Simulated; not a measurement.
All-electron atom: Cf II in [Rn] 5f8.5 6d1.5 7s1 (fractional occupations, a model configuration).

Method: scalar-relativistic Kohn-Sham, SCAN, spin-unpolarised, spherical densities, finite nucleus; meta-GGA in the generalised Kohn-Sham scheme; Fermi nuclear charge, rms radius 5.84 fm (estimated from 0.836 A^(1/3) + 0.57 fm); computed with a radial shooting solver on a logarithmic mesh with Libxc functionals.

Energy parts (hartree):
| part | energy |
|---|---|
| total | -32917.2229 |
| kinetic | 39793.9026 |
| electron-nucleus | -84273.4512 |
| Hartree | 12093.0295 |
| exchange-correlation | -530.7037 |

Orbitals (lengths in bohr, moments of r in powers of bohr; <r^-3> diverges for s and p1/2):
| orbital | occ. | eigenvalue (hartree) | <r^-3> |
|---|---|---|---|
| 1s | 2 | -4984.719 | - |
| 2s | 2 | -957.2262 | - |
| 2p | 6 | -776.4566 | 62490 |
| 3s | 2 | -247.5495 | - |
| 3p | 6 | -197.9341 | 15560 |
| 3d | 10 | -158.8456 | 1621 |
| 4s | 2 | -66.06408 | - |
| 4p | 6 | -49.85073 | 4231 |
| 4d | 10 | -34.89549 | 407.7 |
| 4f | 14 | -19.63091 | 93.30 |
| 5s | 2 | -15.47578 | - |
| 5p | 6 | -10.32466 | 1067 |
| 5d | 10 | -5.24154 | 86.87 |
| 5f | 8.5 | -0.62426 | 10.48 |
| 6s | 2 | -2.50989 | - |
| 6p | 6 | -1.29809 | 164.8 |
| 6d | 1.5 | -0.30895 | 5.732 |
| 7s | 1 | -0.38747 | - |

The highest occupied level is 6d at -8.407 eV. Summed over all electrons, <r^2> = 73.95 bohr^2, which gives a Langevin (diamagnetic) susceptibility term of -58.6 x 10^-6 cm^3/mol. The density falls to 0.001 e/bohr^3 at r = 4.58 bohr.

The calculation behind this took 0.16 s on one thread (processor not recorded).
